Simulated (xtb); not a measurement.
Someone meant to run GFN2-xTB run with xtb on CH4AlO (SMILES [CH3][Al][OH]), doublet, geometry from GFN2-xTB (such geometries of metal compounds can be far from the true shape) (the spin is typed, not shown lowest), atoms displaced at random by about 0.06 Å a coordinate.

The xtb input:
```
$ xtb mol.xyz --gfn 2 --chrg 0 --uhf 1 --ohess --iterations 3 --json

# file mol.xyz
7

Al     0.48226650    -0.03728588     0.03276647
C     -0.40036734     1.30626397    -1.14004104
H     -1.16505918     2.06956929    -0.60293501
H     -0.73642778     0.93834657    -1.92996021
H      0.46835460     2.04465276    -1.55558661
O     -0.15298336    -1.25714344     0.91491586
H     -0.66975500    -1.94262599     1.50101099
```

Output, abridged:

```
          :  Broyden damping             0.4000000          :
          :  net charge                          0          :
          :  unpaired electrons                  1          :
          ...................................................

 iter      E             dE          RMSdq      gap      omega  full diag
   1     -9.3635179 -0.936352E+01  0.105E+01    2.15       0.0  T
   2     -9.3713961 -0.787827E-02  0.494E+00    2.67       1.0  T
   3     -9.3680604  0.333570E-02  0.297E+00    2.91       1.0  T

   *** convergence criteria cannot be satisfied within 3 iterations ***

         #    Occupation            Energy/Eh            Energy/eV
      -------------------------------------------------------------
         1        2.0000           -0.6604807             -17.9726
       ...           ...                  ...                  ...
         3        2.0000           -0.5485684             -14.9273
         4        2.0000           -0.4615637             -12.5598
         5        2.0000           -0.4606669             -12.5354
         6        2.0000           -0.4471272             -12.1670
         7        2.0000           -0.4342902             -11.8176
ERROR STOP

Error termination. Backtrace:
         8        2.0000           -0.3999381             -10.8829
         9        1.0000           -0.2808469              -7.6422 (HOMO)
        10                         -0.1739489              -4.7334 (LUMO)
        11                         -0.1381018              -3.7579
        12                         -0.0902830              -2.4567
        13                         -0.0698912              -1.9018
        14                         -0.0306262              -0.8334
       ...                                ...                  ...
        21                          0.8771243              23.8678
      -------------------------------------------------------------
                  HL-Gap            0.1068980 Eh            2.9088 eV
             Fermi-level           -0.2838952 Eh           -7.7252 eV

########################################################################
[ERROR] Program stopped due to fatal error
-3- Single point calculation terminated
-2- xtb_calculator_singlepoint: Electronic structure method terminated
-1- scf: Self consistent charge iterator did not converge
########################################################################

abnormal termination of xtb
```

Problem. Find the mistake and give the fix.

Solution. --iterations 3 is too few SCF cycles. The run doesn't converge: `-1- scf: Self consistent charge iterator did not converge`. Mend: leave the default.
```diff
-$ xtb mol.xyz --gfn 2 --chrg 0 --uhf 1 --ohess --iterations 3 --json
+$ xtb mol.xyz --gfn 2 --chrg 0 --uhf 1 --ohess --json
```
The mended run converges to -9.31147 Eh.
